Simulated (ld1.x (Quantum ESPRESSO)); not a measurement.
## PBE ultrasoft dataset for Nb (Z = 41), scalar-relativistic all-electron reference.

* Element: Nb
* Generator: ld1.x (Quantum ESPRESSO) 7.5
* Type: ultrasoft
* Functional: PBE
* Relativity: scalar-relativistic
* Frozen core: [Ar] 3d10 4s2
* Valence charge: 11
* Reference configuration: 4p6 4d4 5s0 5p0 (charge +1)
* Partial waves: 5s (bound, empty): rcut 2.25, rcutus 2.65 bohr; 5s channel at 0.5 Ry: rcut 2.25, rcutus 2.65 bohr; 4p (bound): rcut 1.70, rcutus 2.05 bohr; 5p (bound, empty): rcut 1.70, rcutus 2.05 bohr; 4d (bound): rcut 2.05, rcutus 2.40 bohr; 4d channel at -0.35 Ry: rcut 2.05, rcutus 2.40 bohr
* Local potential: all-electron potential smoothed inside 1.85 bohr (lloc = -1)
* Core correction: none
* Augmentation charge: built from norm-conserving waves at rcut, not smoothed further

Problem. Does the generator finish with these settings?

Solution. Yes, a potential is produced.

Problem. Is the overlap operator S = 1 + Σ q|β⟩⟨β| positive definite (Bessel basis up to 400 Ry)?

Solution. No: its lowest eigenvalue is -0.277, in the p channel, so the generalised eigenproblem breaks down once the basis is large enough.

Test run stopped at test 1 of 7 (negative rho).

The ghost test of this file was not conclusive. Its overlap operator is not positive definite in a basis up to 400 Ry (lowest eigenvalue s -0.10, p -0.28), so the file is unfit for use: the generalised eigenproblem breaks down once the basis is large enough, and its test numbers describe a broken file.

Time and hardware: the calculation behind this took 1.1 s of wall time on one thread (processor not recorded).
